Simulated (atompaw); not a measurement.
## Reading a pseudo-wave (Pa)

Columns: radius, all-electron u(r) and pseudo u(r) of the 7s shell (level -4.51 eV) of protactinium in the configuration [Xe] 4f14 5d10 5f1 6s2 6p6 6d2 7s2 7p0; PBE, scalar-relativistic, PAW (atompaw) scheme, atompaw 4.2.0.5.

```json
{"r (bohr)": "0.115", "all-electron": "0.0917", "pseudo": "-0.1808"}
{"r (bohr)": "0.231", "all-electron": "-0.1204", "pseudo": "-0.3536"}
{"r (bohr)": "0.346", "all-electron": "-0.0284", "pseudo": "-0.5067"}
{"r (bohr)": "0.462", "all-electron": "0.1461", "pseudo": "-0.6351"}
{"r (bohr)": "0.577", "all-electron": "0.1802", "pseudo": "-0.7309"}
{"r (bohr)": "0.692", "all-electron": "0.0928", "pseudo": "-0.7915"}
{"r (bohr)": "0.808", "all-electron": "-0.0419", "pseudo": "-0.8156"}
{"r (bohr)": "0.923", "all-electron": "-0.1641", "pseudo": "-0.8036"}
{"r (bohr)": "1.038", "all-electron": "-0.2471", "pseudo": "-0.7588"}
{"r (bohr)": "1.154", "all-electron": "-0.2846", "pseudo": "-0.6849"}
{"r (bohr)": "1.269", "all-electron": "-0.2804", "pseudo": "-0.5891"}
{"r (bohr)": "1.385", "all-electron": "-0.2433", "pseudo": "-0.4766"}
{"r (bohr)": "1.500", "all-electron": "-0.1837", "pseudo": "-0.3557"}
{"r (bohr)": "1.615", "all-electron": "-0.1100", "pseudo": "-0.2323"}
{"r (bohr)": "1.731", "all-electron": "-0.0284", "pseudo": "-0.1107"}
{"r (bohr)": "1.846", "all-electron": "0.0541", "pseudo": "0.0025"}
{"r (bohr)": "1.962", "all-electron": "0.1350", "pseudo": "0.1060"}
{"r (bohr)": "2.077", "all-electron": "0.2103", "pseudo": "0.1964"}
{"r (bohr)": "2.192", "all-electron": "0.2790", "pseudo": "0.2742"}
{"r (bohr)": "2.308", "all-electron": "0.3407", "pseudo": "0.3404"}
{"r (bohr)": "2.423", "all-electron": "0.3941", "pseudo": "0.3952"}
{"r (bohr)": "2.538", "all-electron": "0.4398", "pseudo": "0.4406"}
{"r (bohr)": "2.654", "all-electron": "0.4784", "pseudo": "0.4787"}
{"r (bohr)": "2.769", "all-electron": "0.5097", "pseudo": "0.5097"}
{"r (bohr)": "2.885", "all-electron": "0.5348", "pseudo": "0.5348"}
{"r (bohr)": "3.000", "all-electron": "0.5538", "pseudo": "0.5538"}
```

**Question.** How many radial nodes do the two functions have?

**Answer.** The all-electron 7s function has n − l − 1 = 6 (the table is too coarse to show those close to the nucleus); the pseudo-wave has 1, since 1 lower shell of the same l stays in the valence.

**Question.** Is the pseudo-wave norm-conserving?

**Answer.** No, it belongs to a PAW set: the norm inside the radius is not constrained, and the difference is carried by the augmentation charge.

The atompaw run behind this needed 9.9 s (wall time) on one thread (processor not recorded).
